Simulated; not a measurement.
Sc4+, configuration [He] 2s2 2p5.75 3s2 3p5.25 (fractional occupations, a model configuration). Calculated with a radial shooting solver on a logarithmic mesh with Libxc functionals: scalar-relativistic Kohn-Sham, r2SCAN, spin-unpolarised, spherical densities, finite nucleus; meta-GGA in the generalised Kohn-Sham scheme; Fermi nuclear charge, rms radius 3.5459 fm.

Radial electron density D(r) = 4 pi r^2 rho(r):

r (bohr)  D(r) (e/bohr)
0.002384         0.4320
0.002709         0.5489
0.003079         0.6960
0.0035           0.8806
0.004009          1.128
0.004557          1.419
0.005179          1.781
0.005886          2.226
0.00669           2.772
0.007604          3.436
0.008642          4.236
0.009822          5.192
0.01125           6.398
0.01279           7.726
0.01454           9.249
0.01652           10.96
0.01878           12.85
0.02134           14.87
0.02426           16.97
0.02757           19.05
0.03158           21.11
0.0359            22.78
0.0408            24.03
0.04637           24.74
0.0527            24.81
0.0599            24.23
0.06808           23.07
0.07737           21.55
0.08864           19.86
0.1007            18.61
0.1145            18.06
0.1301            18.43
0.1479            19.74
0.1681            21.74
0.1911            23.87
0.2172            25.42
0.2488            25.72
0.2828            24.30
0.3214            21.29
0.3653            17.20
0.4151            12.92
0.4718            9.379
0.5363            7.237
0.6095            6.633
0.6983            7.195
0.7936            8.046
0.902             8.417
1.025             7.919
1.165             6.601
1.324             4.835
1.505             3.089
1.711             1.703
1.96             0.7584
2.228            0.2951
2.532           0.09448
2.877           0.02439
3.27           0.004954
3.717         0.0007691

D(r) has 3 maxima, at r = 0.0502, 0.239, 0.895 bohr, and minima at 0.116, 0.605 bohr, inside which lie 2.15, 10.09 electrons.

The run behind this took 0.06 s of wall time on one thread (processor not recorded).
